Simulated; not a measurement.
Coupled-cluster diagnostics for In(AsMe3)H3 (C3H12AsIn).

Geometry of the singlet (PBE-D4/def2-SVP):

| atom | x (Å) | y (Å) | z (Å) |
| --- | --- | --- | --- |
| In1 | -2.5374 | 1.1628 | 0.4264 |
| As2 | -0.0150 | 0.0041 | -0.0043 |
| C3 | 1.5470 | 1.1378 | 0.3540 |
| C4 | 0.4209 | -1.5851 | 1.0624 |
| C5 | 0.3909 | -0.6348 | -1.8155 |
| H6 | 2.4883 | 0.5862 | 0.1626 |
| H7 | 1.5153 | 1.4687 | 1.4099 |
| H8 | 1.4994 | 2.0322 | -0.2966 |
| H9 | 0.3605 | -1.3247 | 2.1367 |
| H10 | -0.3240 | -2.3758 | 0.8496 |
| H11 | 1.4375 | -1.9547 | 0.8240 |
| H12 | -0.3551 | -1.4003 | -2.1033 |
| H13 | 0.3144 | 0.2144 | -2.5215 |
| H14 | 1.4088 | -1.0693 | -1.8621 |
| H15 | -2.4336 | 2.3623 | -0.8491 |
| H16 | -2.2358 | 1.6645 | 2.0805 |
| H17 | -3.4820 | -0.2883 | 0.1462 |

In the def2 sets In takes a core potential; there is no spin–orbit coupling. Correlated methods freeze 16 core orbitals; core or outer-core shells of In, As are correlated, in sets that lack core-valence functions.

Q: Estimate the CCSD(T) correlation energy, the shares of MP2 and (T), T1 and the reference's ⟨S²⟩ for: charge 0, singlet, own geometry in def2-SVP; and the rough time on 4 threads of Arm Neoverse V1 on a shared host.

A: 
```csv
state,basis,correlation (eV),MP2 share (%),(T) share (%),T1,⟨S²⟩ (pure),wall time
"charge 0, singlet, own geometry",def2-SVP,-24.175,89.0,2.9,0.009,0.00 (0.00),78 s
```
Customary marks for T1 are 0.02 (closed shells), 0.045 (open shells) and about 0.05 (3d metals). T1 stays under 0.02 throughout.
